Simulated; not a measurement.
Pt II, 77 electrons, occupied as [Xe] 4f14 5d9. All-electron calculation, Dirac Kohn-Sham, PBEsol, spin-unpolarised, spherical densities, point nucleus; open shells are shared between the two j in proportion to 2j + 1. Program: a radial shooting solver on a logarithmic mesh with Libxc functionals.

X-ray form factor f0, the Fourier transform of the density (f0(0) = 77):

sin(theta)/lambda (1/angstrom)  f0 (electrons)
0.05                                    76.118
0.1                                     73.695
0.15                                    70.259
0.2                                     66.360
0.25                                    62.403
0.3                                     58.616
0.4                                     51.879
0.5                                     46.267
0.6                                     41.552
0.8                                     33.923
1                                       27.929
1.25                                    22.355
1.5                                     18.649
2                                       14.598

The calculation behind this needed 0.19 s of wall time on one thread (processor not recorded).
